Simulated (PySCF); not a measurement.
Job file and geometry (Å, from GFN2-xTB) of a spin–spin coupling run on SMILES C=C(F)BC, C3H6BF, PySCF, B3LYP/pcJ-1 indirect spin-spin coupling, non-relativistic, gas phase; density fitting, a coarse starting grid and PySCF grid level 2 are the driver's defaults:

```
$ OMP_NUM_THREADS=1 python probes_run.py task.json out

{"job": {"kind": "j", "xc": "B3LYP", "basis": "pcJ-1"}, "charge": 0, "multiplicity": 1}
C      2.136411     0.092991    -0.081434
C      0.866220     0.106864     0.322739
F      0.661827     0.389386     1.644428
B     -0.390334    -0.168845    -0.548718
C     -1.817507    -0.091721     0.088533
H      2.953947     0.290900     0.592769
H      2.375283    -0.121151    -1.105861
H     -0.224835    -0.401624    -1.683116
H     -2.561116    -0.703333    -0.416414
H     -1.828471    -0.331614     1.149580
H     -2.166000     0.940816     0.011532
```

**Question.** Write the output of this run.

**Answer.** 
```
coarse grid: 9152 points
cycle   1  E = -242.5128954993  dE =  3.207e-01  |g| = 5.549e-01  |ddm| = 2.569e+00
cycle   2  E = -242.4799550608  dE =  3.294e-02  |g| = 7.319e-01  |ddm| = 8.322e-01
cycle   3  E = -242.5721669086  dE = -9.221e-02  |g| = 9.540e-02  |ddm| = 4.733e-01
cycle   4  E = -242.5736240340  dE = -1.457e-03  |g| = 3.691e-02  |ddm| = 7.898e-02
cycle   5  E = -242.5738884661  dE = -2.644e-04  |g| = 6.996e-03  |ddm| = 2.597e-02
cycle   6  E = -242.5738982124  dE = -9.746e-06  |g| = 2.911e-03  |ddm| = 7.222e-03
final grid: 88672 points
cycle   7  E = -242.6144252011  dE = -1.008e-04  |g| = 9.468e-03  |ddm| = 1.672e-02
cycle   8  E = -242.6143885075  dE =  3.669e-05  |g| = 1.598e-02  |ddm| = 1.586e-02
cycle   9  E = -242.6144435140  dE = -5.501e-05  |g| = 1.831e-03  |ddm| = 1.091e-02
cycle  10  E = -242.6144443083  dE = -7.943e-07  |g| = 5.329e-04  |ddm| = 1.730e-03
cycle  11  E = -242.6144443716  dE = -6.329e-08  |g| = 1.756e-04  |ddm| = 3.988e-04
cycle  12  E = -242.6144443768  dE = -5.207e-09  |g| = 2.319e-05  |ddm| = 1.075e-04
cycle  13  E = -242.6144443769  dE = -1.085e-10  |g| = 7.293e-06  |ddm| = 1.822e-05
converged SCF energy = -242.6144443769

Indirect spin-spin couplings (Hz)
  i      j    bonds     total        FC       PSO       DSO        SD
  0 C    1 C    1     75.054    84.551    -9.694     0.197         -
  0 C    2 F    2     19.733    30.900   -24.051    -0.269    13.153
  0 C    3 B    2     11.731    10.098     0.678    -0.062     1.017
  0 C    4 C    3      2.086     1.884     0.272    -0.070         -
  0 C    5 H    1    163.887   163.205     0.079     0.603         -
  0 C    6 H    1    169.712   169.028     0.109     0.575         -
  0 C    7 H    3      0.844     0.783     0.108    -0.048         -
  0 C    8 H    4      0.525     0.535     0.284    -0.293         -
  0 C    9 H    4      0.193     0.106     0.376    -0.289         -
  0 C   10 H    4      1.316     1.330     0.244    -0.258         -
  1 C    2 F    1   -330.342  -325.874    -9.275     0.744     4.065
  1 C    3 B    1     74.321    75.800    -1.942     0.284     0.178
  1 C    4 C    2      0.673     0.704    -0.056     0.025         -
  1 C    5 H    2     -7.549    -5.759    -1.346    -0.445         -
  1 C    6 H    2     13.364    15.211    -1.483    -0.364         -
  1 C    7 H    2     17.270    17.620    -0.388     0.038         -
  1 C    8 H    3      6.178     6.177     0.267    -0.266         -
  1 C    9 H    3      4.181     4.260    -0.164     0.085         -
  1 C   10 H    3     -1.383    -1.358     0.025    -0.050         -
  2 F    3 B    2     28.968    29.135     0.146    -0.188    -0.125
  2 F    4 C    3      4.231     5.078    -0.865     0.024    -0.005
  2 F    5 H    3     19.487    26.009    -5.231    -0.267    -1.024
  2 F    6 H    3     45.762    49.989    -2.642    -2.403     0.819
  2 F    7 H    3     28.379    29.168     0.673    -1.605     0.142
  2 F    8 H    4      1.349     1.431     1.106    -1.171    -0.017
  2 F    9 H    4      0.699     0.863    -1.214     0.968     0.082
  2 F   10 H    4     -2.180    -1.903     0.124    -0.233    -0.168
  3 B    4 C    1     52.005    54.062    -2.504     0.167     0.281
  3 B    5 H    3      5.832     5.802     0.635    -0.619     0.014
  3 B    6 H    3      2.606     2.508     0.090    -0.016     0.024
  3 B    7 H    1    133.930   134.532    -1.800     0.675     0.523
  3 B    8 H    2     -4.481    -3.998    -0.203    -0.354     0.074
  3 B    9 H    2     -5.670    -5.232    -0.198    -0.309     0.068
  3 B   10 H    2     -3.789    -4.078     0.197    -0.216     0.308
  4 C    5 H    4      2.196     2.193     0.306    -0.304         -
  4 C    6 H    4      0.972     0.954     0.231    -0.213         -
  4 C    7 H    2      5.542     5.935    -0.178    -0.215         -
  4 C    8 H    1    127.758   125.577     1.679     0.502         -
  4 C    9 H    1    128.452   126.345     1.546     0.561         -
  4 C   10 H    1    115.151   112.592     2.010     0.550         -
  5 H    6 H    2     -2.377    -2.583     3.847    -3.641         -
  5 H    7 H    4      1.072     1.157     1.463    -1.548         -
  5 H    8 H    5      0.161     0.257     1.117    -1.214         -
  5 H    9 H    5     -0.367    -0.278     0.955    -1.044         -
  5 H   10 H    5     -1.369    -1.267     0.964    -1.066         -
  6 H    7 H    4      1.043     1.023    -0.909     0.929         -
  6 H    8 H    5     -0.160    -0.091     0.719    -0.788         -
  6 H    9 H    5     -0.372    -0.284     1.003    -1.091         -
  6 H   10 H    5     -1.255    -1.165     0.740    -0.830         -
  7 H    8 H    3      5.956     6.081     0.288    -0.413         -
  7 H    9 H    3      8.668     8.871     1.892    -2.096         -
  7 H   10 H    3     -0.990    -0.909     1.096    -1.177         -
  8 H    9 H    2     -9.585    -9.715     2.987    -2.857         -
  8 H   10 H    2    -19.510   -19.663     2.855    -2.702         -
  9 H   10 H    2    -20.095   -20.269     2.659    -2.485         -
```

Size and cost of the density-fitted run: 195 basis functions, 36 s wall time on 1 thread of an Arm Neoverse N1, shared host; peak memory 0.78 GiB.
